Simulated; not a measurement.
Results of a calculation; reference values are marked as such.
Task: Excited configurations of the bohrium ion Bh+: one electron is placed in a higher orbital outside [Rn] 5f14 6d4 7s1. The ground configuration is [Rn] 5f14 6d4 7s2. Code: a radial shooting solver on a logarithmic mesh with Libxc functionals. Model: scalar-relativistic Kohn-Sham, r2SCAN, spin-polarised, spherical densities, finite nucleus; open shells are filled with parallel spins first (spin-orbit coupling, left out, can overturn this in heavy ions); meta-GGA in the generalised Kohn-Sham scheme; Fermi nuclear charge, rms radius 5.97 fm (estimated from 0.836 A^(1/3) + 0.57 fm). Excitation = E - E(ground); binding = E(ion) - E, where the ion is the core of charge +2; n* = 2/sqrt(2 binding) in atomic units, and the quantum defect is n - n*.

| outer orbital | excitation (eV) | binding (eV) | n* | quantum defect | eigenvalue (eV) | <r> (bohr) |
|---|---|---|---|---|---|---|
| 6f | 13.118 | 3.587 | 3.895 | 2.105 | -2.471 | 8.084 |
| 7p | 5.511 | 11.195 | 2.205 | 4.795 | -8.574 | 3.617 |
| 7f | 14.274 | 2.432 | 4.731 | 2.269 | -1.816 | 13.99 |

Estimate the row for 7d.

Result: excitation (eV) 11.433; binding (eV) 5.272; n* 3.213; quantum defect 3.787; eigenvalue (eV) -3.892; <r> (bohr) 6.503. The Delta-SCF ionisation energy is 16.706 eV (NIST Atomic Spectra Database: 17.5 eV, semi-empirical). Self-interaction in the functional shifts the binding energies and quantum defects, so they are the method's values and not measured ones. Open shells are spherical and high-spin; term and fine-structure splittings are not resolved. Spin-orbit splitting is averaged out at the scalar-relativistic level.

Time and hardware: 6 timed runs behind this took 0.42 to 0.59 s of wall time each (median 0.43 s), on one thread (processor not recorded).
